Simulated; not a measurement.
The program was given this input:
Input:
```yaml
crystal:
  periodic: [false, false, false]
  atoms:
    - {symbol: Br, position_ang: [-1.63757191, -0.08958501, 0.00510133]}
    - {symbol: B, position_ang: [-0.01549352, 0.82472876, -0.03127262]}
    - {symbol: Br, position_ang: [1.63978527, -0.02823338, -0.00063381]}
basis:
  gaussian:
    orbitals: def2-SVP
hamiltonian:
  xc: pbe0
magnetization: {spin_polarized: true, initial_magnetization: 1}
```

What does this run give for the total energy, <S^2>, number of basis functions?


```yaml
total_energy: -5171.882500 Ha
"<S^2>": 0.754
number_of_basis_functions: 78
```
